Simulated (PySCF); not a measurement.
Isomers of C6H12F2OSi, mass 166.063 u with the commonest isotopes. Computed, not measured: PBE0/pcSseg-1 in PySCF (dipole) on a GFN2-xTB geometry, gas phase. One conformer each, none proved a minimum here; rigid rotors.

Task: Order these by out-of-plane moment Σ m c² = (Ia + Ib − Ic)/2, smallest first.
A. `[CH3:1][CH:2]([CH3:3])[O:4][C@@H:5]([SiH3:6])/[C:7]([F:8])=[CH:9]/[F:10]` with C1–C2–O4–C5 -168°, C2–O4–C5–Si6 145°, O4–C5–C7–F8 162°
B. `[OH:1][C@@H:2]1[CH2:3][C@@H:4]([CH2:5][F:6])[SiH2:7][C@H:8]1[CH2:9][F:10]` with H–O1–C2–C3 -52°, C3–C4–C5–F6 180°, Si7–C8–C9–F10 39°, O1–C2–C3–C4 -62°, C2–C3–C4–C5 -151°, C3–C4–Si7–C8 1°, C4–Si7–C8–C9 -97°
C. `[F:1][SiH2:2][C@@H:3]1[CH2:4][CH2:5][CH2:6][O:7][C@H:8]([F:9])[CH2:10]1` with F1–Si2–C3–C4 60°, Si2–C3–C4–C5 165°, C3–C4–C5–C6 56°, C4–C5–C6–O7 -74°, C5–C6–O7–C8 93°
D. `[CH3:1][O:2][C@:3]([CH3:4])(/[CH:5]=[C:6](/[CH3:7])[F:8])[SiH2:9][F:10]` with C1–O2–C3–C4 51°, O2–C3–C5–C6 -177°, O2–C3–Si9–F10 -69°
E. `[F:1][CH:2]([F:3])[O:4][C@H:5]1[CH2:6][CH2:7][CH2:8][SiH2:9][CH2:10]1` with F1–C2–O4–C5 -87°, C2–O4–C5–C6 77°, O4–C5–C6–C7 50°, C5–C6–C7–C8 67°, C6–C7–C8–Si9 -57°, C7–C8–Si9–C10 46°
F. `[CH3:1][CH2:2][O:3][C:4]1([CH:5]([F:6])[F:7])[CH2:8][SiH2:9][CH2:10]1` with C1–C2–O3–C4 160°, C2–O3–C4–C5 64°, O3–C4–C5–F6 166°, O3–C4–C8–Si9 -131°, C4–C8–Si9–C10 11°, C8–Si9–C10–C4 -11°, O3–C4–C10–Si9 136°
G. `[CH3:1][O:2][C@:3]([CH3:4])(/[CH:5]=[C:6](\[CH3:7])[F:8])[SiH2:9][F:10]` with C1–O2–C3–C4 59°, O2–C3–C5–C6 -34°, O2–C3–Si9–F10 68°

Result: C (59.11 u·Å²), F (71.35 u·Å²), A (85.08 u·Å²), D (85.99 u·Å²), E (91.32 u·Å²), B (116.56 u·Å²), G (138.00 u·Å²).

Task: Order these by dipole moment, largest first.
A. `[CH3:1][O:2][C@:3]([CH3:4])(/[CH:5]=[C:6](/[CH3:7])[F:8])[SiH2:9][F:10]` with C1–O2–C3–C4 51°, O2–C3–C5–C6 -177°, O2–C3–Si9–F10 -69°
B. `[OH:1][C@@H:2]1[CH2:3][C@@H:4]([CH2:5][F:6])[SiH2:7][C@H:8]1[CH2:9][F:10]` with H–O1–C2–C3 -52°, C3–C4–C5–F6 180°, Si7–C8–C9–F10 39°, O1–C2–C3–C4 -62°, C2–C3–C4–C5 -151°, C3–C4–Si7–C8 1°, C4–Si7–C8–C9 -97°
C. `[CH3:1][CH2:2][O:3][C:4]1([CH:5]([F:6])[F:7])[CH2:8][SiH2:9][CH2:10]1` with C1–C2–O3–C4 160°, C2–O3–C4–C5 64°, O3–C4–C5–F6 166°, O3–C4–C8–Si9 -131°, C4–C8–Si9–C10 11°, C8–Si9–C10–C4 -11°, O3–C4–C10–Si9 136°
D. `[CH3:1][O:2][C@:3]([CH3:4])(/[CH:5]=[C:6](\[CH3:7])[F:8])[SiH2:9][F:10]` with C1–O2–C3–C4 59°, O2–C3–C5–C6 -34°, O2–C3–Si9–F10 68°
E. `[F:1][SiH2:2][C@@H:3]1[CH2:4][CH2:5][CH2:6][O:7][C@H:8]([F:9])[CH2:10]1` with F1–Si2–C3–C4 60°, Si2–C3–C4–C5 165°, C3–C4–C5–C6 56°, C4–C5–C6–O7 -74°, C5–C6–O7–C8 93°
F. `[CH3:1][CH:2]([CH3:3])[O:4][C@@H:5]([SiH3:6])/[C:7]([F:8])=[CH:9]/[F:10]` with C1–C2–O4–C5 -168°, C2–O4–C5–Si6 145°, O4–C5–C7–F8 162°
G. `[F:1][CH:2]([F:3])[O:4][C@H:5]1[CH2:6][CH2:7][CH2:8][SiH2:9][CH2:10]1` with F1–C2–O4–C5 -87°, C2–O4–C5–C6 77°, O4–C5–C6–C7 50°, C5–C6–C7–C8 67°, C6–C7–C8–Si9 -57°, C7–C8–Si9–C10 46°

Result: A (3.55 D), B (3.27 D), G (3.07 D), F (2.81 D), D (2.51 D), E (2.35 D), C (1.08 D).

Task: Order these by rotational constant C, largest first.
A. `[CH3:1][CH:2]([CH3:3])[O:4][C@@H:5]([SiH3:6])/[C:7]([F:8])=[CH:9]/[F:10]` with C1–C2–O4–C5 -168°, C2–O4–C5–Si6 145°, O4–C5–C7–F8 162°
B. `[CH3:1][O:2][C@:3]([CH3:4])(/[CH:5]=[C:6](/[CH3:7])[F:8])[SiH2:9][F:10]` with C1–O2–C3–C4 51°, O2–C3–C5–C6 -177°, O2–C3–Si9–F10 -69°
C. `[CH3:1][CH2:2][O:3][C:4]1([CH:5]([F:6])[F:7])[CH2:8][SiH2:9][CH2:10]1` with C1–C2–O3–C4 160°, C2–O3–C4–C5 64°, O3–C4–C5–F6 166°, O3–C4–C8–Si9 -131°, C4–C8–Si9–C10 11°, C8–Si9–C10–C4 -11°, O3–C4–C10–Si9 136°
D. `[CH3:1][O:2][C@:3]([CH3:4])(/[CH:5]=[C:6](\[CH3:7])[F:8])[SiH2:9][F:10]` with C1–O2–C3–C4 59°, O2–C3–C5–C6 -34°, O2–C3–Si9–F10 68°

Result: D (742.9 MHz), C (660.7 MHz), B (617.4 MHz), A (575.8 MHz).

```csv
SMILES,point group,Ia (u·Å²),Ib (u·Å²),Ic (u·Å²),κ,μa (D),μb (D),μc (D)
CO[C@](C)(/C=C(\C)F)[SiH2]F,C1,410.63,545.62,680.25,-0.25,1.27,2.14,0.35
CCOC1(C(F)F)C[SiH2]C1,C1,323.77,583.80,764.88,-0.54,0.68,0.84,0.03
CC(C)O[C@@H]([SiH3])/C(F)=C/F,C1,429.67,618.15,877.67,-0.19,2.74,0.47,0.38
CO[C@](C)(/C=C(/C)F)[SiH2]F,C1,351.61,638.96,818.60,-0.58,2.86,2.05,0.45
F[SiH2][C@@H]1CCCO[C@H](F)C1,C1,281.03,730.64,893.46,-0.80,0.77,1.80,1.30
FC(F)O[C@H]1CCC[SiH2]C1,C1,270.07,681.89,769.33,-0.86,1.43,0.53,2.66
O[C@@H]1C[C@@H](CF)[SiH2][C@H]1CF,C1,352.84,554.96,674.68,-0.53,2.43,0.97,1.95
```

Timing: 7 timed runs behind this (PBE0/pcSseg-1 NMR shielding; inputs of 22 atoms) took 49 s to 3.1 min of wall time each (median 2.6 min), on one thread of Arm Neoverse V2 or Intel Xeon at 2.5 GHz (where recorded). Some hosts were shared with other jobs.
